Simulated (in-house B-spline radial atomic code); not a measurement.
PBE hybrid excitations of the nobelium ion No²⁺

Method: PBE hybrid with 0.1 exact exchange. Computed with an all-electron radial atomic-structure program (B-spline basis): linear response of the closed shell [Rn] 5f14 with the functional's adiabatic kernel; scalar-relativistic (spin-free one-electron X2C), finite nucleus, no spin-orbit coupling, no double excitations, S, P, D and F terms only; shells from n = 4 respond. Only terms of natural parity with L up to 3 were computed.

Spin-orbit coupling is strong here, so these LS terms don't match observed levels.

Command:
```bash
python run_td.py task.json out
```
Settings (radii: box in bohr, nucleus in fm):
```
Z                        102
electrons                100
configuration            [Rn] 5f14
hamiltonian              x2c
method                   pbeh
box_radius               29.48
exact_exchange_fraction  0.1
rms_radius               5.89892
intervals                72
```

Time taken, with all properties: 5.8 s on 1 thread of AMD EPYC 9R45 96-Core Processor (Zen 5), with other jobs on the host.

The lowest states, in the order of their Tamm-Dancoff energies; the method's threshold (minus the highest occupied level) is 21.618 eV. Labels give the largest channel, * marks a mixed state, and oscillator strengths are full-response dipole values. Semilocal kernels can invert the small singlet-triplet splittings of Rydberg terms. Energies in eV:

| state | full response | Tamm-Dancoff | oscillator strength |
| --- | --- | --- | --- |
| 5f → 7s 3F | 4.944 | 4.953 | - |
| 5f → 7s 1F | 5.092 | 5.095 | - |
| 5f → 6d 3P | 7.428 | 7.497 | - |
| 5f → 6d 3F | 7.825 | 7.853 | - |
| 5f → 6d 1F | ? | ? | - |
| 5f → 6d 1P | 9.335 | 9.727 | 0.28 |
| 5f → 7p 3D | 10.857 | 10.862 | - |
| 5f → 7p 1D | 11.067 | 11.078 | - |
| 5f → 8s 3F | ? | ? | - |
| 5f → 8s 1F | 14.982 | 14.983 | - |

(1) Where does 5f → 8s 3F lie?

(2) Where does 5f → 6d 1F lie?

(3) How large is the singlet-triplet splitting of 5f → 7s (F terms) in Tamm-Dancoff?

(4) What polarisabilities and dispersion coefficient does the method give?

Answers

(1) At 14.949 eV in full response, 14.951 eV in Tamm-Dancoff.

(2) At 8.306 eV in full response, 8.318 eV in Tamm-Dancoff.

(3) 0.142 eV, from the unrounded values.

(4) Dipole 8.636 bohr³, quadrupole 21.61 bohr⁵, C6 61.08 hartree·bohr⁶ for two such species.
